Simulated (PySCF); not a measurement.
Spectrum to structure. Method used: TDDFT CAM-B3LYP/def2-SVPD, vertical, gas phase, core orbitals frozen in the response (PySCF 2.14.0, density-fitted response routines). Geometries: GFN2-xTB, one conformer each.

```
state  λ (nm)       f
   S1   478.6  0.0001
   S2   239.1   0.024
   S3   204.1  0.0001
   S4   200.3  0.0095
   S5   183.6   0.967
   S6   179.0  0.0010
   S7   176.0   0.010
   S8   173.9  0.0031
```

Triplets computed (Tamm–Dancoff): 2.28, 3.86, 3.90 eV.

Orbital energies (eV): HOMO-3 -12.58, HOMO-2 -12.17, HOMO-1 -10.72, HOMO -8.35, LUMO -1.61, LUMO+1 0.21, LUMO+2 0.76.

Task: Which candidate is it? All have the formula C3H3F3SSi.
A. `F[SiH2][C@H](F)C(F)=C=S`
B. `CC(=C=S)[Si](F)(F)F`
C. `FC(=C=S)[SiH2]C(F)F`

Result: B. Its S1, at 2.59 eV, is the highest among the candidates; the nearest of the others has S1 at 1.84 eV. S1 is HOMO→LUMO (99%). Löwdin shares by element: HOMO carbon 50%, sulfur 43%; LUMO carbon 51%, sulfur 40%. At the same level the other candidates give, for their lowest levels:
- `F[SiH2][C@H](F)C(F)=C=S`: 675 nm (f 0.000); 239 nm (f 0.004); 231 nm (f 0.002); 206 nm (f 0.525); 201 nm (f 0.022); T1 1.45 eV; HOMO -8.20, LUMO -2.16 eV
- `FC(=C=S)[SiH2]C(F)F`: 689 nm (f 0.000); 241 nm (f 0.003); 232 nm (f 0.001); 214 nm (f 0.013); 202 nm (f 0.011); T1 1.42 eV; HOMO -7.98, LUMO -2.04 eV

The values belong to the conformer `[CH3:1][C:2](=[C:3]=[S:4])[Si:5]([F:6])([F:7])[F:8]`: C1–C2–Si5–F6 -56°.

Cost: 3 timed runs behind this (TDDFT CAM-B3LYP/def2-SVPD; inputs of 11 atoms) took 50 to 74 s of wall time each, on one thread of Arm Neoverse N1 or Arm Neoverse V1. The hosts were shared, so the times are rough.
